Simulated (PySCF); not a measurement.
## Reading a saddle point

A first-order saddle point of CH₄BFO, closed shell, PBE0-D4/def2-TZVP, with one imaginary mode of 1109i cm⁻¹:

```
8
angstrom
B -0.4218 0.0398 -0.3683
F 0.6054 -0.8582 -1.5073
O -1.3582 0.1170 -1.2081
H -0.3974 -0.5558 -1.8489
C 0.2612 0.2738 0.9829
H -0.3924 0.8371 1.6506
H 1.1931 0.8270 0.8473
H 0.5101 -0.6807 1.4520
```

Computed with PySCF 2.14 with density fitting (its default auxiliary sets; JK sets also for MP2 and CCSD(T)) (basis: def2-TZVPP and def2-QZVPP); correlated methods freeze the cores. Extrapolation: Hartree–Fock as exp(−7.88 √X), correlation as X^−2.97.

Which contacts change along the imaginary mode, and what lies on either side? (A judgement: the text doesn't fix the answer.)

Computed: The step is CH₄BFO ([CH3][B]([OH])[F]) → CH₃BO ([CH3][B][O]) + HF, with the molecules in contact on both sides. Shortening one way: F2–H4; lengthening the same way: B1–F2, O3–H4.
| pair | one side (Å) | saddle (Å) | other side (Å) |
| --- | --- | --- | --- |
| F2–H4 | 2.37 | 1.10 | 0.94 |
| B1–F2 | 1.34 | 1.78 | 3.81 |
| O3–H4 | 0.96 | 1.34 | 1.69 |

Which side is lower, and how far does the saddle lie above each? (To be estimated.)

Computed: The side with B1–F2, O3–H4 short is lower by 1.518 eV; the saddle lies 2.474 eV above it and 0.956 eV above the other (CCSD(T) at an estimated basis limit (MP2 extrapolated from triple and quadruple zeta, plus CCSD(T) − MP2 in triple zeta); electronic energies).

No T1 diagnostic of these runs exceeds 0.016.

Labels in which every atom is bracketed show which atoms are joined, not bond orders.

For scale, one of the runs: CCSD(T)/def2-TZVPP, 180 basis functions, launched by `OMP_NUM_THREADS=4 python run.py`. Time: 4 min of wall clock on 4 CPU threads of an Arm Neoverse V2; the host was shared. Peak host memory: 2 GiB.
